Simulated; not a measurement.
Reactions of GeH$_{5}$Sb (`[GeH3][SbH2]`).

Gas-phase electronic energies from the program, PBE0-D4/def2-TZVP geometries. CCSD(T)/CBS is the MP2 limit (def2-TZVPP, def2-QZVPP) plus CCSD(T) − MP2 in def2-TZVPP, frozen cores. This one scheme is used for every species. Double bonds are as drawn, so ΔE can hold a change between cis and trans. DFT in def2-TZVPP. Elements past krypton have def2 core potentials. For Ge, Sb outer-core shells are correlated without core-valence functions, which leaves a few kJ/mol of doubt a bond. Scalar relativity is left out up to krypton. One conformer a species, not always the lowest.

```tsv
reaction	CCSD(T)/CBS(def2) (eV)
`[GeH3][SbH2]` + `CO[SiH2]S` → `CO[SiH2][S][GeH3]` + `[SbH3]`	-0.02
`[GeH3][SbH2]` + `COBO` → `O[BH][SbH2]` + `C[O][GeH3]`	1.74
`[GeH3][SbH2]` + CH₃OH → `C[O][GeH3]` + `[SbH3]`	0.33
`[GeH3][SbH2]` + `O[SiH](O)C#C[SiH3]` → `O[SiH](O)C#[C][GeH3]` + `[SiH3][SbH2]`	0.33
`[GeH3][SbH2]` + `CC=N` → `C/C=[N]\[GeH3]` + `[SbH3]`	0.62
`[GeH3][SbH2]` + `O[SiH2]CCl` → `[Cl][SbH2]` + `O[SiH2][CH2][GeH3]`	?
`[GeH3][SbH2]` + `CCNC=S` → `CC[NH][SbH2]` + `S=[CH][GeH3]`	?
`[GeH3][SbH2]` + `N=C1O[SiH2]1` → `[GeH3]/[N]=C1\O[SiH2]1` + `[SbH3]`	0.41
`[GeH3][SbH2]` + `F[SiH](F)S` → `F[SiH](F)[S][GeH3]` + `[SbH3]`	?
```

Fill in the missing values. (Estimate.)

The program gave: `[GeH3][SbH2]` + `O[SiH2]CCl` → `[Cl][SbH2]` + `O[SiH2][CH2][GeH3]`: -0.76 eV; `[GeH3][SbH2]` + `CCNC=S` → `CC[NH][SbH2]` + `S=[CH][GeH3]`: +1.24 eV; `[GeH3][SbH2]` + `F[SiH](F)S` → `F[SiH](F)[S][GeH3]` + `[SbH3]`: -0.02 eV.

Largest T1 diagnostic: 0.017, for `N=C1O[SiH2]1`.

Wall-clock times of runs on species here (4 to 13 atoms): PBE0-D4/def2-TZVPP single point (23 runs), 0.35 to 6.5 s each on 2 to 4 threads, plus one NVIDIA H100 GPU for 3 of the runs; PBE0-D4/def2-TZVP vibrational analysis (17 runs), 3.5 s to 4.9 min each on 2 to 4 threads, plus one NVIDIA H100 GPU for 2 of the runs. They ran on various AMD EPYC, Arm Neoverse and Intel Xeon processors (where recorded). Some hosts and some GPUs were shared, and the program was a development build.
